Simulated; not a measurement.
Consider the formal exchange of groups at the Si–H bond: `C[SiH](Cl)S[SiH2]Cl` + `CC1=C(F)C1C` → `C[Si@@H](Cl)S[Si@@H](F)Cl` + `CC1=CC1C`.

Program: an electronic-structure code. Geometries: PBE0-D4/def2-TZVP. ΔE: electronic, gas phase. CBS: MP2 limit from def2 TZ/QZ plus the TZ coupled-cluster correction, frozen cores. DFT in def2-TZVPP. One conformer a species, not always the lowest.

`C[SiH](Cl)S[SiH2]Cl`:

Cartesian coordinates in Å:
```
C -1.073 1.617 -1.461
Si 0.007 0.297 -0.739
Cl -0.515 -1.538 -1.511
S -0.288 0.338 1.379
Si 0.751 -1.415 1.980
Cl 2.695 -1.427 1.321
H -2.123 1.424 -1.231
H -0.952 1.646 -2.546
H -0.799 2.593 -1.053
H 1.438 0.487 -1.056
H 0.107 -2.637 1.457
H 0.753 -1.384 3.458
```

`CC1=C(F)C1C`:

Z-matrix (Å, degrees):
```
C
C 1 1.467
H 1 1.091 2 111.3
H 1 1.094 2 110.6 3 -120.7
H 1 1.094 2 110.7 3 120.7
C 2 1.282 1 156.3 3 1.0
C 2 1.551 1 142.6 3 -178.8
F 6 1.316 2 148.1 1 -0.6
C 7 1.510 2 121.2 1 71.2
H 7 1.096 2 116.9 1 -74.3
H 9 1.094 7 111.2 2 152.4
H 9 1.093 7 110.8 2 32.3
H 9 1.094 7 111.1 2 -88.1
```

`C[Si@@H](Cl)S[Si@@H](F)Cl`:

Cartesian coordinates in Å:
```
C 1.196 -1.285 -0.792
Si -0.539 -1.199 -0.157
Cl -0.511 -1.390 1.893
S -1.533 0.618 -0.718
Si -0.634 1.970 0.629
F 0.948 1.787 0.631
Cl -1.063 3.844 -0.032
H 1.647 -2.242 -0.519
H 1.798 -0.478 -0.372
H 1.197 -1.191 -1.880
H -1.407 -2.266 -0.701
H -1.099 1.833 2.016
```

`CC1=CC1C`:

Z-matrix (Å, degrees):
```
C
C 1 1.467
H 1 1.094 2 110.4
H 1 1.094 2 110.4 3 117.8
H 1 1.092 2 111.7 3 -121.1
C 2 1.291 1 151.7 3 121.4
C 2 1.498 1 143.8 3 -60.1
H 6 1.078 2 149.8 1 -0.0
C 7 1.510 2 121.8 1 -71.8
H 7 1.095 2 117.7 1 76.1
H 9 1.095 7 111.5 2 90.4
H 9 1.093 7 110.7 2 -29.9
H 9 1.095 7 111.3 2 -149.9
```

Task: Is it downhill or uphill in electronic energy at CCSD(T)/CBS, and by how much? (Estimate.)

Result: Computed: Downhill: ΔE = -239.9 kJ/mol.

Task: What do these levels give: PBE0-D4, r2SCAN, PBE0, MP2/def2-TZVPP, HF/CBS(def2), MP2/CBS(def2)? (Best estimate.)

Result: Computed: PBE0-D4 -221.3, r2SCAN -229.5, PBE0 -220.2, MP2/def2-TZVPP -242.4, HF/CBS(def2) -242.5, MP2/CBS(def2) -248.6 kJ/mol.

Largest T1 diagnostic among the species: 0.011.

From PBE to PBE0 (25 % exact exchange), in def2-TZVPP and without D4, ΔE moves by −8.9 kJ/mol.

Wall times of runs on species here (12 to 13 atoms): PBE0-D4/def2-TZVPP single point (4 runs), 2 to 3.4 s each on 2 to 4 threads, plus one NVIDIA H100 GPU for 2 of the runs; PBE0-D4/def2-TZVP relaxation (4 runs), 21 to 36 s each on 2 to 4 threads, plus one NVIDIA H100 GPU for 2 of the runs; CCSD(T)/def2-TZVPP single point (4 runs), 8.5 s to 6.3 min each on 2 to 4 threads, plus one NVIDIA H100 GPU for 2 of the runs. They ran on AMD EPYC 7R13 or Arm Neoverse V1. The hosts and some GPUs were shared with other jobs. The program was a development build.
